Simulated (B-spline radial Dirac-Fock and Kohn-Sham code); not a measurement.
**Auger parameter of dubnium: the N7 level and its strongest N7-OO line**

Level of theory: Dirac-Fock (average of configuration) total-energy differences with a finite nucleus, the Breit interaction including its frequency dependence, and self-energy and vacuum-polarisation corrections; a radial atomic solver. The modified Auger parameter α′ is the binding energy plus the kinetic energy of the Auger electron; it does not depend on the energy zero. For free ions it tends to fall with charge, since less charge screens the final holes.

```
species          configuration  binding 4f7/2 (eV)  Auger line  kinetic (eV)  α′ (eV)
     Db      [Rn] 5f14 6d3 7s2               732.4    O4O5 J=4         310.6   1043.1
     Db  [Rn] 5f14 6d2 7s2 7p1               736.0    O4O5 J=4         306.7   1042.7
    Db⁺      [Rn] 5f14 6d2 7s2               742.5    O4O5 J=4         299.0   1041.4
   Db²⁺      [Rn] 5f14 6d2 7s1               751.7    O4O5 J=4         288.8   1040.5
   Db³⁺          [Rn] 5f14 6d2               761.7    O4O5 J=4         278.0   1039.7
   Db⁴⁺          [Rn] 5f14 6d1               775.0    O4O5 J=4         263.8   1038.8
   Db⁵⁺              [Rn] 5f14               789.2    O4O5 J=4         248.9   1038.1
```

Values without a named source are computed, but for edge energies of neutral atoms, which are taken from tables.
